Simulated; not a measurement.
The numbers below are computed, except where a source is named.
All-electron atom: neutral hassium in [Rn] 5f14 6d6 7s2.

Code: a radial shooting solver on a logarithmic mesh with Libxc functionals. Model: scalar-relativistic Kohn-Sham, PBE, spin-polarised, spherical densities, finite nucleus; open shells are filled with parallel spins first (spin-orbit coupling, left out, can overturn this in heavy ions); Fermi nuclear charge, rms radius 5.97 fm (estimated from 0.836 A^(1/3) + 0.57 fm); hard spherical wall at 3 bohr.

Energy parts (eV):
part                       energy
total                 -1157092.24
kinetic                1486517.77
electron-nucleus      -3045847.51
Hartree                 419593.63
exchange-correlation    -17356.13

Orbitals (lengths in bohr, moments of r in powers of bohr; r(max) is where P^2 peaks):
orbital  occ.  eigenvalue (eV)    r(max)
1s down     1        -174101.9  0.005804
1s up       1        -174101.9  0.005804
2s up       1        -34794.30   0.03683
2s down     1        -34794.17   0.03683
2p up       3        -26805.38   0.03347
2p down     3        -26805.26   0.03347
3s up       1        -9207.546    0.1060
3s down     1        -9207.499    0.1060
3p up       3        -7063.468    0.1133
3p down     3        -7063.419    0.1133
3d up       5        -5656.923   0.09360
3d down     5        -5656.829   0.09360
4s up       1        -2553.422    0.2348
4s down     1        -2553.310    0.2348
4p up       3        -1858.439    0.2598
4p down     3        -1858.340    0.2598
4d up       5        -1322.643    0.2623
4d down     5        -1322.524    0.2623
4f up       7        -809.9306    0.2220
4f down     7        -809.8167    0.2220
5s up       1        -616.4389    0.4707
5s down     1        -616.1609    0.4707
5p up       3        -388.1086    0.5348
5p down     3        -387.8718    0.5348
5d up       5        -197.0356    0.5905
5d down     5        -196.8123    0.5906
6s up       1         -85.1035    0.9569
6s down     1         -83.9896    0.9541
6p up       3         -29.6253     1.177
6p down     3         -27.5500     1.169
5f up       7         -22.4198    0.6710
5f down     7         -21.8801    0.6706
6d up       5          13.7325     1.574
6d down     1          16.4232     1.565
7s up       1          18.9953     1.997
7s down     1          21.4450     1.999
7p up       0          44.9169     2.192
7p down     0          46.9294     2.193
6f up       0          52.4766     2.023
6f down     0          55.0341     2.029
7d up       0          82.3692     2.346
7d down     0          84.1952     2.349

The highest occupied level is 7s down at 21.445 eV. The pressure on the wall is 1320 GPa. The density falls to 0.001 e/bohr^3 at r = 2.90 bohr. Summed over all electrons, <r^2> = 60.07 bohr^2, which gives a Langevin (diamagnetic) susceptibility term of -47.6 x 10^-6 cm^3/mol. Spin moment in Bohr magnetons: 4. The spin density at the nucleus is -85.5 e/bohr^3 (1s -0.7, 2s -9.9, 3s 3.6, 4s 6.3, 5s 1.0, 6s -148.4, 7s 62.5). The electron density at the nucleus is 2.821e+07 e/bohr^3 (large components only).

Run time: the run behind this needed 0.33 s of wall time on one thread (processor not recorded).
